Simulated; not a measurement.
Reactions of C$_{7}$H$_{5}$BrO$_{2}$, SMILES `O=C(O)c1ccccc1Br`.

Program: an electronic-structure code. Geometries: PBE0-D4/def2-TZVP. ΔE: electronic, gas phase. CCSD(T)/CBS is the MP2 limit (def2-TZVPP, def2-QZVPP) plus CCSD(T) − MP2 in def2-TZVPP, frozen cores. This one scheme is used for every species, atoms too. DFT in def2-TZVPP. Open shells (•) are unrestricted, without spin–orbit coupling. Spin–orbit coupling would lower the free atoms: a little for C, O; clearly for Br. Bonds to Br, Se are less sure, by a few kJ/mol each and by 10 to 20 or more in all where they break to atoms, as the def2 sets lack core-valence functions. Scalar relativity is left out up to krypton. One conformer a species, not always the lowest.

| reaction | B97M-V (kJ/mol) | revPBE-D4 (kJ/mol) |
| --- | --- | --- |
| `O=C(O)c1ccccc1Br` → `O=C(O)c1ccc(Br)cc1` | -27 | -24 |
| `O=C(O)c1ccccc1Br` → Br• + 7 C• + 5 H• + 2 O• | 7217 | 7307 |
| `O=C(O)c1ccccc1Br` → `O=C(O)c1cccc(Br)c1` | -24 | -22 |
| `O=C(O)c1ccccc1Br` + H₂Se → `O=C(O)[SeH]` + `Brc1ccccc1` | 0 | -9 |
| `O=C(O)c1ccccc1Br` + H₂ → `Brc1ccccc1` + `O=CO` | -43 | -34 |

(1) Give the CCSD(T)/CBS values in the same order. (Estimate.)

Largest T1 diagnostic: 0.016, for `O=CO`.

Results:

(1) The calculation gave: -26, 7166, -24, -1, -46 kJ/mol.

Wall times of runs on species here: PBE0-D4/def2-TZVP vibrational analysis (7 runs), 0.15 s to 5.2 min each. They ran on 2 to 5 threads of various AMD EPYC and Intel Xeon processors (where recorded), plus one NVIDIA H100 GPU for 3 of the runs. Some shared hosts and GPUs; development build.
